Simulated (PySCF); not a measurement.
Isomers of C6H8O2, one GFN2-xTB conformer each. Single-point energies are computed at PBE0/pcSseg-1 (PySCF, gas phase, no added dispersion term), electronic only.

```json
{"SMILES": "COC(=O)[C@@H]1C=CC1", "GFN2-xTB relative energy (kJ/mol)": "19.1"}
{"SMILES": "C=C(C(=O)O)C1CC1", "GFN2-xTB relative energy (kJ/mol)": "0.0"}
```

Conformers: `[CH3:1][O:2][C:3](=[O:4])[C@@H:5]1[CH:6]=[CH:7][CH2:8]1` with C1–O2–C3–O4 -1°, O2–C3–C5–C6 -96°; `[CH2:1]=[C:2]([C:3](=[O:4])[OH:5])[CH:6]1[CH2:7][CH2:8]1` with C1–C2–C3–O4 0°, C2–C3–O5–H 180°, C1–C2–C6–C7 -35°.

**Question.** What does PBE0/pcSseg-1 give for the same structures?

**Answer.** 
```
             SMILES  PBE0/pcSseg-1 E (Eh)  PBE0/pcSseg-1 (kJ/mol)  GFN2-xTB (kJ/mol)  point group
   C=C(C(=O)O)C1CC1            -383.39016                     0.0                0.0           Cs
COC(=O)[C@@H]1C=CC1            -383.37075                    51.0               19.1           C1
```

Both levels put the same isomer lowest. As drawn, the lower has a three-membered ring and an O–H bond, which the higher lacks; the higher has a four-membered ring, which the lower lacks.

**Question.** Which frontier levels, dipoles and rotational constants go with these structures?

**Answer.** 
```
             SMILES  HOMO (eV, PBE0/pcSseg-1)  LUMO (eV)  dipole (D)     A, B, C (MHz)
   C=C(C(=O)O)C1CC1                     -7.30      -1.35        2.03  4140, 1418, 1151
COC(=O)[C@@H]1C=CC1                     -7.30      -0.05        1.56  5513, 1302, 1197
```

Run times: of two timed runs behind this (PBE0/pcSseg-1 NMR shielding; inputs of 16 atoms), the shorter took 30 s of wall time and the longer 39 s, on one thread of Arm Neoverse V1 (where recorded). Some hosts were shared with other jobs.
